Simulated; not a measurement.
Md II, 100 electrons, occupied as [Rn] 5f13 7s1.

All-electron calculation, Dirac Kohn-Sham, exchange-only B88, spin-unpolarised, spherical densities, point nucleus; open shells fill j = l - 1/2 first. Program: a radial shooting solver on a logarithmic mesh with Libxc functionals.

Energy parts (eV):
| part | energy |
|---|---|
| total | -975630.09 |
| kinetic | 1275933.89 |
| electron-nucleus | -2594210.08 |
| Hartree | 358117.06 |
| exchange | -15470.96 |

Orbitals (lengths in bohr, moments of r in powers of bohr):
orbital,occ.,eigenvalue (eV),<r^4>,<r^2>
1s1/2,2,-146259.0,1.160e-07,0.0001977
2s1/2,2,-28337.66,0.00001496,0.002867
2p1/2,2,-27385.10,8.310e-06,0.001932
2p3/2,4,-21213.51,0.00001881,0.003089
3s1/2,2,-7359.096,0.0005326,0.01867
3p1/2,2,-6930.030,0.0004445,0.01662
3p3/2,4,-5473.199,0.0008032,0.02264
3d3/2,4,-4827.542,0.0004957,0.01678
3d5/2,6,-4550.531,0.0005824,0.01835
4s1/2,2,-1974.081,0.01034,0.08502
4p1/2,2,-1776.382,0.01030,0.08389
4p3/2,4,-1379.111,0.01737,0.1094
4d3/2,4,-1075.590,0.01726,0.1063
4d5/2,6,-1005.663,0.01978,0.1140
4f5/2,6,-605.6172,0.01816,0.1025
4f7/2,8,-586.0772,0.01937,0.1060
5s1/2,2,-458.4219,0.1669,0.3457
5p1/2,2,-376.7185,0.1925,0.3682
5p3/2,4,-272.8607,0.3299,0.4814
5d3/2,4,-155.5213,0.5047,0.5796
5d5/2,6,-140.2694,0.5912,0.6262
5f5/2,6,-12.1070,4.904,1.428
5f7/2,7,-9.9721,6.422,1.579
6s1/2,2,-67.3931,4.180,1.696
6p1/2,2,-43.2515,6.939,2.137
6p3/2,4,-27.7296,15.77,3.178
6d3/2,0,-5.7887,247.4,11.12
6d5/2,0,-5.2280,342.6,13.14
7s1/2,1,-9.1107,293.2,13.83
7p1/2,0,-5.5965,809.0,22.69
7p3/2,0,-4.5281,1561,31.87

The highest occupied level is 7s1/2 at -9.111 eV. Summed over all electrons, <r^2> = 66.97 bohr^2, which gives a Langevin (diamagnetic) susceptibility term of -53 x 10^-6 cm^3/mol. The density falls to 0.001 e/bohr^3 at r = 4.35 bohr.

Cost: the calculation behind this took 0.32 s on one thread (processor not recorded).
